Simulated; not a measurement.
Calculated with an electronic-structure code (gas phase, PBE0-D4/def2-TZVP geometries, no zero-point term in ΔE). CBS: MP2 limit from def2 TZ/QZ plus the TZ coupled-cluster correction, frozen cores. Functionals use def2-TZVPP. HSE06 is defined as in plane-wave codes. One conformer a species, not always the lowest.

Consider the substitution at a C–Si bond: `C[Si](C)(F)F` + `O[SiH2]CS` → `CO[SiH2]CS` + `C[SiH](F)F`.

Question: Is it downhill or uphill in electronic energy at CCSD(T)/CBS, and by how much? (An estimate is asked.)

Answer: Computed: Uphill: ΔE = +113.6 kJ/mol.

Question: What do these levels give: r2SCANh-D4, r2SCAN0-D4, CAM-B3LYP-D4, ωB97M-V, BLYP, HSE06? (An estimate is asked.)

Answer: The calculation gave: r2SCANh-D4 116.1, r2SCAN0-D4 116.3, CAM-B3LYP-D4 105.7, ωB97M-V 113.5, BLYP 101.7, HSE06 112.9 kJ/mol.

Largest T1 diagnostic among the species: 0.011.

Leaving LDA and LC-ωPBE aside and taking each functional with its dispersion term where it has one, the values, not all of them listed here, spread over 12.3 kJ/mol, from BLYP-D4 to r2SCAN0-D4. LDA lies +4.2 kJ/mol from PBE without D4. At CCSD(T), def2-SVP lies −22.4 kJ/mol from the extrapolated value and def2-TZVPP −3.4 kJ/mol.

Wall-clock times of runs on species here (8 to 13 atoms): BLYP-D4/def2-TZVPP single point (4 runs), 1.6 to 2.7 s each; PBE0-D4/def2-TZVP vibrational analysis (4 runs), 2 to 3.5 min each. They ran on 2 to 4 threads of various AMD EPYC and Arm Neoverse processors (where recorded). Some hosts were shared with other jobs. The program was a development build.
